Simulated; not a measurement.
Born–Oppenheimer molecular dynamics of C2H7AlO2 (12 atoms, charge 0, multiplicity 1). It starts at the highest image of a converged band. Of that band: Neighbouring images differ by up to 3.3 eV, so the band resolves the path poorly. A vibrational analysis at the climbing image gives 2 clearly imaginary modes (1490i, 69i cm⁻¹): a point of higher order, so a lower path passes nearby.

All numbers below come from RKS BHLYP-D4/def2-SVP.

| Quantity | Value |
| --- | --- |
| ensemble | NVE (velocity Verlet) |
| time step | 0.5 fs |
| steps asked | 200 |
| starting velocities drawn for | 100 K |
| seed | 4698 |

First frame:

```xyz
12
Properties=species:S:1:pos:R:3
Al -0.436 0.574 0.373
C 1.381 -0.482 0.484
O -0.615 1.302 -1.158
C -0.812 -0.103 -1.454
H 0.317 -0.709 -0.353
O -1.072 0.728 1.919
H 2.165 -0.234 -0.233
H 1.485 -1.515 0.822
H 1.539 0.135 1.383
H -1.859 -0.335 -1.682
H -0.180 -0.444 -2.280
H -1.913 1.083 2.178
```

Problem. How far do the bonds stretch over the last three quarters of this one trajectory? (Pairs bonded in most of those frames.)

Solution. 
```csv
bond,mean (Å),spread (Å),shortest,longest
Al1–C2,1.955,0.092,1.82,2.10
Al1–O3,1.728,0.029,1.67,1.78
Al1–O6,1.709,0.029,1.67,1.76
C2–H7,1.095,0.007,1.08,1.11
C2–H8,1.104,0.006,1.09,1.12
C2–H9,1.094,0.006,1.08,1.11
O3–C4,1.426,0.045,1.33,1.50
C4–H5,1.159,0.130,0.92,1.48
C4–H10,1.128,0.073,1.00,1.30
C4–H11,1.102,0.025,1.04,1.16
O6–H12,0.954,0.009,0.94,0.97
```

Mean temperature of the second half: 1872 K. The conserved energy stayed within 1.4 meV per atom of its start (net change 0.1 meV per atom), so the integration is sound. The system heated up, since it started high on the potential surface and ran downhill. A run of 0.1 ps of so small a system gives no equilibrium averages. The orbitals stay closed-shell, which can raise the energy where a bond breaks towards radicals; this wasn't checked here.

Time of the run: 9.6 min on 2 threads of Arm Neoverse V1 (shared host), peak memory 0.23 GiB.
